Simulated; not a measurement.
Reactions of H$_{8}$OSi$_{2}$Sn (`O[SiH2][SiH2][SnH3]`).

Program: an electronic-structure code. Geometries: PBE0-D4/def2-TZVP. ΔE: electronic, gas phase. CCSD(T)/CBS adds triple-zeta CCSD(T) − MP2 to the extrapolated MP2 energy (def2 sets, frozen cores). This one scheme is used for every species. Functionals use def2-TZVPP. B3LYP here is the variant with VWN-RPA as its local correlation; programs differ in this. def2 core potentials past Kr. For I, Sn outer-core shells are correlated without core-valence functions, which leaves a few kJ/mol of doubt a bond. Each species was taken in one conformer, which may not be the lowest.

```csv
reaction,CCSD/CBS(def2) (kJ/mol),B3LYP-D4 (kJ/mol)
`O[SiH2][SiH2][SnH3]` + `S[SiH](Cl)Cl` → `O[SiH2]S[SiH](Cl)Cl` + `[SiH3][SnH3]`,-78,-78
`O[SiH2][SiH2][SnH3]` + `[SiH3]P` → `O[SiH2]P[SiH3]` + `[SiH3][SnH3]`,-28,-28
`O[SiH2][SiH2][SnH3]` + `CO[SiH](O)O` → `CO[SiH](O)O[SiH2]O` + `[SiH3][SnH3]`,-136,-133
`O[SiH2][SiH2][SnH3]` + `BN` → `BN[SiH2]O` + `[SiH3][SnH3]`,-60,-54
`O[SiH2][SiH2][SnH3]` + `O=CO` → `O=C[O][SnH3]` + `O[SiH2][SiH3]`,-9,-8
`O[SiH2][SiH2][SnH3]` + H₂S → `O[SiH2][SiH2]S` + `[SnH4]`,-17,-22
`O[SiH2][SiH2][SnH3]` + HI → `[SnH3][I]` + `O[SiH2][SiH3]`,-80,-74
`O[SiH2][SiH2][SnH3]` + `OC(F)(F)F` → `FC(F)(F)[O][SnH3]` + `O[SiH2][SiH3]`,-5,-7
`O[SiH2][SiH2][SnH3]` + CH₃OH → `CO[SiH2][SnH3]` + `O[SiH3]`,-78,-78
`O[SiH2][SiH2][SnH3]` + H₂O → `[OH][SnH3]` + `O[SiH2][SiH3]`,25,22
```

Task: Give the CCSD(T)/CBS values in the same order. (Estimate.)

Result: Computed: -79, -29, -132, -57, -10, -16, -77, -3, -75, 28 kJ/mol.

Largest T1 diagnostic: 0.017, for `O=C[O][SnH3]`.

Wall times of runs on species here (2 to 15 atoms): PBE0-D4/def2-TZVPP single point (25 runs), 0.2 to 4.3 s each on 2 to 4 threads, plus one NVIDIA H100 GPU for 2 of the runs; PBE0-D4/def2-TZVP vibrational analysis (21 runs), 0.8 s to 2.8 min each on 2 to 4 threads. They ran on various AMD EPYC, Arm Neoverse and Intel Xeon processors (where recorded). Some hosts and some GPUs were shared, and the program was a development build.
